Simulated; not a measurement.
Basis sets compared for Cu(IH)(OH) (C3H5CuN2O). Charge 0, multiplicity 1. Geometry r2SCAN-D4/def2-SVP. The program on 4 threads of Intel Xeon Platinum 8223CL on a shared host; times are rough, and most runs start from earlier orbitals.

```xyz
12

Cu    0.882   -0.181   -1.950
C     0.112    0.009   -0.293
N    -0.611    1.061    0.198
C    -1.038    0.864    1.499
C    -0.577   -0.366    1.863
N     0.112   -0.855    0.768
H    -0.796    1.889   -0.356
H    -1.624    1.596    2.049
H    -0.680   -0.919    2.794
H     0.577   -1.753    0.724
O     1.583   -0.258   -3.578
H     2.060   -1.087   -3.718
```

Binding counts from free atoms (Cu doublet, C triplet, N quartet, H doublet, O triplet) in the same basis, without a counterpoise term.

```
                         level  functions  energy (Eh)  HOMO (eV)  LUMO (eV)  binding per atom (eV)  wall time
               PBE-D4/def2-SVP        140   -1941.5519      -3.55      -0.88                   4.50      1.4 s
PBE-D4/def2-TZVP (with forces)        261   -1942.1531      -4.15      -1.22                   4.42      3.2 s
              PBE0-D4/def2-SVP        140   -1941.5539      -4.92      -0.05                   4.31      2.1 s
             PBE0-D4/def2-TZVP        261   -1942.1424      -5.49      -0.32                   4.24      4.5 s
          r2SCAN0-D4/def2-TZVP        261   -1942.4505      -5.68      -0.24                   4.10        6 s
```

(1) Estimate the rows for PBE-D4/def2-TZVPD, PBE0-D4/def2-TZVPD, r2SCAN0-D4/def2-TZVPD.

Results:

(1) 
```csv
level,functions,energy (Eh),HOMO (eV),LUMO (eV),binding per atom (eV),wall time
PBE-D4/def2-TZVPD,318,-1942.1591,-4.32,-1.35,4.43,4.7 s
PBE0-D4/def2-TZVPD,318,-1942.1474,-5.63,-0.46,4.25,6.5 s
r2SCAN0-D4/def2-TZVPD,318,-1942.4547,-5.79,-0.36,4.11,9.5 s
```
